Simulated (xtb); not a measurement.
H2O4S, charge +2, singlet, at a GFN2-xTB geometry of the parent state (a state made from the parent by changing its charge); GFN0-xTB in xtb.

Here is a job for xtb.
```
$ xtb mol.xyz --gfn 0 --chrg 2 --uhf 0 --json

# file mol.xyz
7

O     -0.46529138     1.41220598    -0.07095844
S     -0.01626657    -0.02567348    -0.00245745
O     -0.36107300    -0.82927774    -1.16232897
O     -0.68935298    -0.82860665     1.00363709
O      1.46298435     0.16245005     0.22168374
H     -1.38901452     1.65960187    -0.21103719
H      2.07114373    -0.58299923     0.31408907
```

Q: Write the output that xtb gives for this input, abridged.

A: 
```
   ID    Z sym.   atoms
    1    8 O      1, 3-5
    2   16 S      2
    3    1 H      6, 7

           -------------------------------------------------
          |                Calculation Setup                |
           -------------------------------------------------

           -------------------------------------------------
          |                 G F N 0 - x T B                 |
           -------------------------------------------------

          ...................................................
          :                      SETUP                      :
          :.................................................:
          :  # basis functions                  30          :
          :  # atomic orbitals                  29          :
          :  # shells                           15          :
          :  # electrons                        30          :
          :  electronic temp.          300.0000000     K    :
          :  accuracy                    1.0000000          :
          :  -> integral cutoff          0.2500000E+02      :
          :  -> integral neglect         0.1000000E-07      :
          ...................................................

         :::::::::::::::::::::::::::::::::::::::::::::::::::::
         ::                     SUMMARY                     ::
         :::::::::::::::::::::::::::::::::::::::::::::::::::::
         :: total energy             -13.379768260503 Eh    ::
         :: gradient norm              0.052247673467 Eh/a0 ::
         :: HOMO-LUMO gap              0.325671252992 eV    ::
         ::.................................................::
         :: H0 energy                -16.609517101398 Eh    ::
         :: repulsion energy           0.091974065087 Eh    ::
         :: electrostat energy         3.139051833743 Eh    ::
         :: -> Gsolv                   0.000000000000 Eh    ::
         ::    -> Gsasa                0.000000000000 Eh    ::
         ::    -> Gshift               0.000000000000 Eh    ::
         :: dispersion energy         -0.001277057934 Eh    ::
         :: short-range corr.          0.000000000000 Eh    ::
         :: add. restraining           0.000000000000 Eh    ::
         :: total charge               2.000000000000 e     ::
         :::::::::::::::::::::::::::::::::::::::::::::::::::::

           -------------------------------------------------
          |                Property Printout                |
[...]
        29                          0.9041568              24.6034
      -------------------------------------------------------------
                  HL-Gap            0.0119682 Eh            0.3257 eV
             Fermi-level            0.0000000 Eh            0.0000 eV

     #   Z          covCN         q      C6AA      α(0)
     1   8 O        1.664    -0.170    16.746     5.536
     2  16 S        3.455     0.920   106.962    17.437
     3   8 O        0.860     0.096    13.842     4.992
     4   8 O        0.860     0.096    13.842     4.992
     5   8 O        1.664    -0.170    16.746     5.536
     6   1 H        0.813     0.614     0.232     0.756
     7   1 H        0.813     0.614     0.232     0.756

 Mol. C6AA /au·bohr⁶  :        715.769339
 Mol. C8AA /au·bohr⁸  :      21006.875369
 Mol. α(0) /au        :         40.004396

Wiberg/Mayer (AO) data.
largest (>0.10) Wiberg bond orders for each atom

 ---------------------------------------------------------------------------
     #   Z sym  total        # sym  WBO       # sym  WBO       # sym  WBO
 ---------------------------------------------------------------------------
     1   8 O    2.526 --     2 S    1.269     6 H    0.946     4 O    0.119
                             3 O    0.119
     2  16 S    5.459 --     4 O    1.453     3 O    1.453     1 O    1.269
                             5 O    1.269
     3   8 O    2.378 --     2 S    1.453     4 O    0.680     5 O    0.119
                             1 O    0.119
     4   8 O    2.378 --     2 S    1.453     3 O    0.680     1 O    0.119
                             5 O    0.119
     5   8 O    2.526 --     2 S    1.269     7 H    0.946     4 O    0.119
                             3 O    0.119
     6   1 H    0.972 --     1 O    0.946
     7   1 H    0.972 --     5 O    0.946
 ---------------------------------------------------------------------------

Topologies differ in total number of bonds
Writing topology from bond orders to xtbtopo.mol

 dipole moment from electron density (au)
     X       Y       Z
  -0.4039  -0.6374  -0.0610  total (Debye):    1.924

           -------------------------------------------------
          | TOTAL ENERGY              -13.379768260503 Eh   |
          | GRADIENT NORM               0.052247673467 Eh/α |
          | HOMO-LUMO GAP               0.325671252992 eV   |
           -------------------------------------------------

normal termination of xtb
```
